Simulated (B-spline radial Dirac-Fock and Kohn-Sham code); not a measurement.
**Levels of muonic ¹⁶⁴Dy**

Nucleus: ¹⁶⁴Dy, uniformly charged sphere, rms radius 5.2218 fm (measured, Angeli and Marinova 2013).

Method: the Dirac equation of a negative muon with reduced mass in the field of a spherical finite nucleus, with the Uehling potential to all orders; nuclear polarisation, deformation, hyperfine structure, self-energy, higher-order vacuum polarisation, relativistic recoil and electron screening are left out. Computed with a B-spline atomic structure program. For strongly deformed nuclei the low levels mix with nuclear rotations, which this model lacks.

| level | binding (keV) | point nucleus, no QED (keV) | vacuum polarisation (keV) | ⟨r⟩ (fm) |
| --- | --- | --- | --- | --- |
| 1s1/2 | 7779 | 13050 | 50.639 | 9.1 |
| 2s1/2 | 2475 | 3315 | 12.841 | 28.6 |
| 2p1/2 | 3159 | 3315 | 20.238 | 18.7 |
| 2p3/2 | 3055 | 3107 | 18.686 | 19.5 |
| 3s1/2 | 1187 | 1450 | 4.724 | 59.8 |
| 3p1/2 | 1396 | 1450 | 6.525 | 47.1 |
| 3p3/2 | 1369 | 1388 | 6.183 | 48.1 |
| 3d3/2 | 1393 | 1388 | 5.805 | 39.4 |
| 3d5/2 | 1375 | 1370 | 5.546 | 40.2 |
| 4d3/2 | 781.8 | 779.7 | 2.463 | 79.3 |
| 4d5/2 | 774.2 | 771.9 | 2.364 | 80.3 |
| 4f5/2 | 774.0 | 771.9 | 2.022 | 68.7 |
| 4f7/2 | 770.1 | 768.2 | 1.983 | 69.2 |
| 5f5/2 | 495.1 | 494.1 | 0.995 | 120.5 |
| 5f7/2 | 493.1 | 492.1 | 0.976 | 121.1 |
| 5g7/2 | 492.9 | 492.1 | 0.818 | 105.7 |
| 5g9/2 | 491.8 | 491.0 | 0.809 | 106.1 |
| 6g7/2 | 342.3 | 341.8 | 0.444 | 169.3 |
| 6g9/2 | 341.6 | 341.2 | 0.439 | 169.7 |
| 6h9/2 | 341.5 | 341.2 | 0.357 | 150.4 |
| 6h11/2 | 341.1 | 340.7 | 0.355 | 150.7 |

Problem. By how much does the finite nuclear size lower the 1s binding energy?

Solution. By 5325 keV, 40.79 % of the point-nucleus value (point value plus vacuum polarisation less the binding energy). The 1s orbit has ⟨r⟩ = 9.1 fm.
